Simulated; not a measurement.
Question: Mt, 109 electrons, occupied as [Rn] 5f14 6d7 7s2 (a chosen configuration; the ground configuration is not known). Calculated with a radial shooting solver on a logarithmic mesh with Libxc functionals: Dirac Kohn-Sham, revPBE, spin-unpolarised, spherical densities, point nucleus; open shells fill j = l - 1/2 first. Some entries of the table are withheld. Estimate them.

orbital,occ.,eigenvalue (eV),<r> (bohr)
1s1/2,2,-178939.7,0.01026
2s1/2,2,-35876.05,0.04220
2p1/2,2,-34715.68,0.03314
2p3/2,4,-25378.60,0.04606
3s1/2,2,-9525.097,0.1116
3p1/2,2,-9011.139,0.1037
3p3/2,4,-6766.488,0.1268
3d3/2,4,-6035.901,0.1082
3d5/2,6,-5641.342,0.1145
4s1/2,2,-2671.321,0.2398
4p1/2,2,-2431.619,0.2362
4p3/2,4,-1799.341,0.2786
4d3/2,4,-1447.110,0.2704
4d5/2,6,-1342.634,0.2818
4f5/2,6,-879.5617,0.2616
4f7/2,8,-849.1926,0.2669
5s1/2,2,-668.1933,0.4778
5p1/2,2,(1),0.4882
5p3/2,4,(2),0.5732
5d3/2,4,-244.0003,(3)
5d5/2,6,-218.7856,(4)
6s1/2,2,-111.5432,(5)
6p1/2,2,-76.7074,1.081
5f5/2,6,-51.2895,0.7684
5f7/2,8,-46.3855,0.7880
6p3/2,4,-43.1819,1.331
7s1/2,2,-8.0248,2.692
6d3/2,4,-6.9333,1.901
6d5/2,3,-4.7665,2.092

Answer: 
(1) 5p1/2 eigenvalue (eV): -564.9610
(2) 5p3/2 eigenvalue (eV): -388.4926
(3) 5d3/2 <r> (bohr): 0.6110
(4) 5d5/2 <r> (bohr): 0.6373
(5) 6s1/2 <r> (bohr): 0.9991

Run time: the run behind this took 0.27 s of wall time on one thread (processor not recorded).
